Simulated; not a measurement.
Consider the ligand exchange at the Si–O bond: `CB(S)O[SiH3]` + `O[CH2][ZnH]` → `[SiH3]O[CH2][ZnH]` + `CB(O)S`.

Isolated molecules relaxed with PBE0-D4/def2-TZVP; ΔE leaves out vibrations. CCSD(T)/CBS adds triple-zeta CCSD(T) − MP2 to the extrapolated MP2 energy (def2 sets, frozen cores). DFT in def2-TZVPP. HSE06 is defined as in plane-wave codes. Scalar relativity is left out up to krypton. Each species was taken in one conformer, which may not be the lowest.

```
             level  ΔE (kcal/mol)  difference from CCSD(T)/CBS
       LDA (SPW92)           -2.5                          0.1
         revPBE-D4           -2.4                          0.2
            B97M-V           -2.6                          0.0
          HSE06-D4           -2.5                          0.1
              BLYP           -2.3                          0.3
           r2SCANh           -2.8                         -0.2
           r2SCAN0           -2.8                         -0.2
             HSE06           -2.8                         -0.2
             BHLYP           -2.7                         -0.1
     CCSD/def2-SVP           -5.3                         -2.7
SCS-MP2/def2-TZVPP           -3.3                         -0.7
   CCSD/def2-TZVPP           -3.2                         -0.6
CCSD(T)/def2-TZVPP           -3.2                         -0.6
     HF/def2-QZVPP           -2.8                         -0.2
SCS-MP2/def2-QZVPP           -3.0                         -0.4
     MP2/CBS(def2)           -2.9                         -0.3
       CCSD(T)/CBS           -2.6                            0
```

Largest T1 diagnostic among the species: 0.014.

Leaving LDA and LC-ωPBE aside and taking each functional with its dispersion term where it has one, the values, not all of them listed here, spread over 1.4 kcal/mol, from PBE-QIDH to BLYP-D4. At CCSD(T), def2-SVP lies −2.7 kcal/mol from the extrapolated value and def2-TZVPP −0.6 kcal/mol.

Wall times of runs on species here (7 to 12 atoms): HSE06-D4/def2-TZVPP single point, 2.1 s on 2 threads; revPBE-D4/def2-TZVPP single point (4 runs), 1.7 to 2.5 s each on 2 to 4 threads; LC-wPBE/def2-TZVPP single point (3 runs), 2.6 to 3.3 s each on 2 to 4 threads; B97M-V/def2-TZVPP single point (4 runs), 5.5 to 11 s each on 2 to 4 threads; PBE0-D4/def2-TZVP relaxation (4 runs), 18 to 42 s each on 2 to 4 threads; CCSD(T)/def2-TZVPP single point (2 runs), 28 s to 3.6 min each on 2 to 4 threads. They ran on Arm Neoverse V1 or Arm Neoverse V2 (where recorded). Some hosts were shared, and the program was a development build.
